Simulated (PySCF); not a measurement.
Compound: Ga(CO)Cl3, CCl₃GaO.
Bonds: Ga1–C2, Ga1–Cl4, Ga1–Cl5, Ga1–Cl6, C2–O3.

Computed with PBE0-D3(BJ)/def2-SVP geometry optimisation, gas phase in PySCF 2.14.0.

(1) How far are the bound atoms from Ga1?

(2) List the angles at Ga1.

(3) Describe the arrangement about Ga1 in numbers.

(4) What are the other bond lengths?

(5) Give some angles away from the centre.

## Answers

(1) 4 atoms: Cl6 2.141 Å, Cl5 2.141 Å, Cl4 2.144 Å, C2 2.263 Å. The nearest atom not counted as bound is O3, at 3.38 Å.

(2) 
```
      angle  degrees  distance of the outer atoms (Å)
Cl4–Ga1–Cl5    119.3                             3.70
Cl4–Ga1–Cl6    119.1                             3.69
Cl5–Ga1–Cl6    117.7                             3.66
 C2–Ga1–Cl5     97.4                             3.31
 C2–Ga1–Cl6     96.2                             3.28
 C2–Ga1–Cl4     96.1                             3.28
```

(3) Angles from 96.1° to 119.3°; τ4 = (360° − α − β)/141° = 0.86 with α and β the two widest (0 for a square, 1 for a tetrahedron). Differences among atoms that C3v makes equivalent are scatter left by the optimiser.

(4) C2–O3 1.121 Å.

(5) Ga1–C2–O3 178.9°.

Point group: C3v (tolerance 0.08 Å). Charge 0, singlet. Stationary, but not proved a minimum.

Cost: the PBE0-D3(BJ)/def2-SVP geometry optimisation behind this (6 atoms in its input) took 90 s of wall time on one thread of Intel Xeon Platinum 8259CL, with a peak memory of 0.53 GiB. The host was shared, so the time is rough.
